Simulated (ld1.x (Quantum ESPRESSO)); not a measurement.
# Pseudopotential generation for Cm: PAW, PW91, scalar-relativistic.

Input for ld1.x (Quantum ESPRESSO) 7.5:

```
&input
   title='Cm', zed=96., rel=1, dft='PW91', iswitch=3,
   config='[Rn] 5f7 6d1 7s2 7p0',
   nld=4, rlderiv=3.00, eminld=-4.0, emaxld=5.0, deld=0.02
 /
 &inputp
   pseudotype=3, lpaw=.true., tm=.true., lloc=-1, rcloc=1.95,
   nlcc=.true., new_core_ps=.true., rcore=0.55,
   which_augfun='BESSEL', rmatch_augfun=0.75,
   file_pseudopw='Cm.UPF', file_wfcaegen='ae.wfc', file_wfcncgen='nc.wfc', file_beta='beta', file_chi='chi', file_wfcusgen='us.wfc'
 /
8
7S  1  0   2.00   0.00  1.85  2.35  0.0
7S  1  0   0.00   0.05  1.85  2.35  0.0
6P  2  1   6.00   0.00  2.20  2.30  0.0
7P  3  1   0.00   0.00  2.20  2.30  0.0
6D  3  2   1.00   0.00  2.45  2.75  0.0
6D  3  2   0.00   0.20  2.45  2.75  0.0
5F  4  3   7.00   0.00  0.95  1.05  0.0
5F  4  3   0.00   0.10  0.95  1.05  0.0
 &test
   configts(1)='5f7 6p6 6d1 7s2 7p0'
 /
```

Command:

```bash
ld1.x < Cm.in > Cm.out
```

Resulting log (shortened: banner, matrices, multipoles, cross overlaps and the repeated all-electron block are left out):

```
[... start of the log left out ...]
     s(6D/6D) =  1.000000  <r> =   3.2028  <r2> =   12.6019  r(max) =   2.2494
     s(7S/7S) =  1.000000  <r> =   3.8172  <r2> =   16.5460  r(max) =   3.2322
     s(7P/7P) =  1.000000  <r> =   6.0358  <r2> =   42.0205  r(max) =   4.7619

     ------------------------ End of All-electron run ------------------------

     --------------------- Generating PAW atomic setup --------------------

      Generating local potential from pseudized AE potential:
      Matching radius rcloc =   1.9500

      Local pseudo, rcloc= 1.936 Estimated cut-off energy=     6.74 Ry

      Computing core charge for nlcc:

       r > 0.55 : true rho core
      Core charge pseudized with two Bessel functions
      Integrated core pseudo-charge :  38.85
      Wfc-us  7S rcutus= 2.365  Estimated cut-off energy=    20.70 Ry
      Wfc-us  7S rcutus= 2.365  Estimated cut-off energy=    21.03 Ry
      Wfc-us  6P rcutus= 2.306  Estimated cut-off energy=    15.75 Ry
      Wfc-us  7P rcutus= 2.306  Estimated cut-off energy=    27.04 Ry
      Wfc-us  6D rcutus= 2.747  Estimated cut-off energy=    14.96 Ry
      Wfc-us  6D rcutus= 2.747  Estimated cut-off energy=    15.96 Ry
      Wfc-us  5F rcutus= 1.063  Estimated cut-off energy=   136.68 Ry
      Wfc-us  5F rcutus= 1.063  Estimated cut-off energy=   138.12 Ry

     Required augmentation: BESSEL   radius:    0.750000
     Suggested rho cutoff for augmentation: 268.95 Ry

 %%%%%%%%%%%%%%%%%%%%%%%%%%%%%%%%%%%%%%%%%%%%%%%%%%%%%%%%%%%%%%%%%%%%%%%%%%%%%%
     Error in routine new_paw_hamiltonian (1):
     negative rho
 %%%%%%%%%%%%%%%%%%%%%%%%%%%%%%%%%%%%%%%%%%%%%%%%%%%%%%%%%%%%%%%%%%%%%%%%%%%%%%

     stopping ...
```

The run stopped because the spherical valence density built from the smooth waves and the augmentation charge turned negative at some radius.

The run took about 0.26 s on one core of a shared server CPU.
